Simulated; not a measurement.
Two structures of CH$_{8}$F$_{2}$Si, singlet, reached by relaxing down either side of one saddle point (PBE0-D4/def2-TZVP). Energies are electronic, without zero-point energy. Program: an electronic-structure code. Basis: def2-TZVPP and def2-QZVPP. Cores are frozen in the correlated methods. Extrapolation: Hartree–Fock as exp(−7.88 √X), correlation as X^−2.97. First:

```xyz
12
angstrom
Si -0.9783 -1.0271 -0.2338
C -0.6766 0.1264 1.1941
H 0.3160 -1.3570 -0.9326
H -1.5156 -2.3428 0.1959
H -1.8620 -0.4398 -1.2703
H 1.6527 1.7492 -0.7839
F 1.1079 2.4788 -0.5808
H 1.5533 -0.4429 -1.0082
F 2.2681 0.1646 -1.0538
H -0.2775 1.0820 0.8470
H 0.0273 -0.3091 1.9066
H -1.6151 0.3176 1.7198
```

Second:

```json
{"atom": "Si1", "x (Å)": "-0.9377", "y (Å)": "-0.6760", "z (Å)": "-1.6035"}
{"atom": "C2", "x (Å)": "0.0369", "y (Å)": "0.3285", "z (Å)": "1.9297"}
{"atom": "H3", "x (Å)": "-1.2677", "y (Å)": "-1.0079", "z (Å)": "-3.0069"}
{"atom": "H4", "x (Å)": "-0.2517", "y (Å)": "-1.7975", "z (Å)": "-0.9276"}
{"atom": "H5", "x (Å)": "-2.1363", "y (Å)": "-0.2367", "z (Å)": "-0.8577"}
{"atom": "H6", "x (Å)": "1.7398", "y (Å)": "0.7781", "z (Å)": "-1.0053"}
{"atom": "F7", "x (Å)": "0.0919", "y (Å)": "0.5729", "z (Å)": "-1.6443"}
{"atom": "H8", "x (Å)": "1.0199", "y (Å)": "0.3122", "z (Å)": "1.4599"}
{"atom": "F9", "x (Å)": "2.5817", "y (Å)": "0.7198", "z (Å)": "-0.6190"}
{"atom": "H10", "x (Å)": "0.1428", "y (Å)": "0.5973", "z (Å)": "2.9803"}
{"atom": "H11", "x (Å)": "-0.4242", "y (Å)": "-0.6573", "z (Å)": "1.8593"}
{"atom": "H12", "x (Å)": "-0.5953", "y (Å)": "1.0666", "z (Å)": "1.4351"}
```

(1) Which bonds change from the first to the second?

(2) Give the saddle point's structure and its height above each. (An estimate is asked for; the value comes from the calculation.)

The T1 diagnostic stays at or below 0.012.

## Answers

(1) CH₆Si ([CH3][SiH3]) + HF + HF → SiH₃F ([F][SiH3]) + CH₄ + HF; bonds formed: Si1–F7, C2–H8, H6–F9; bonds broken: Si1–C2, H6–F7, H8–F9.

(2) Computed: 188.1 kJ/mol above the first and 310.7 kJ/mol above the second (CCSD(T) at an estimated basis limit (MP2 extrapolated from triple and quadruple zeta, plus CCSD(T) − MP2 in triple zeta)).
| atom | x (Å) | y (Å) | z (Å) |
| --- | --- | --- | --- |
| Si1 | -0.7247 | -0.5308 | -0.7093 |
| C2 | -0.0353 | 0.0144 | 1.1714 |
| H3 | 0.1968 | -1.0920 | -1.7140 |
| H4 | -1.2849 | -1.7524 | -0.0455 |
| H5 | -1.9345 | 0.2139 | -1.1104 |
| H6 | 1.1899 | 0.9974 | -0.9505 |
| F7 | 0.1695 | 1.2457 | -1.2965 |
| H8 | 0.9638 | 0.0617 | 0.3535 |
| F9 | 2.0046 | 0.4564 | -0.3036 |
| H10 | 0.4933 | 0.8641 | 1.6199 |
| H11 | 0.0317 | -0.8658 | 1.8022 |
| H12 | -1.0702 | 0.3872 | 1.1828 |

Labels in which every atom is bracketed show which atoms are joined, not bond orders.

For scale, one of the runs: CCSD(T)/def2-TZVPP, 247 basis functions (an equivalent command: `dft run in.yaml --threads 4`). Time: 2.5 min of wall clock on 4 CPU threads; the host was shared. Peak host memory: 5.2 GiB.
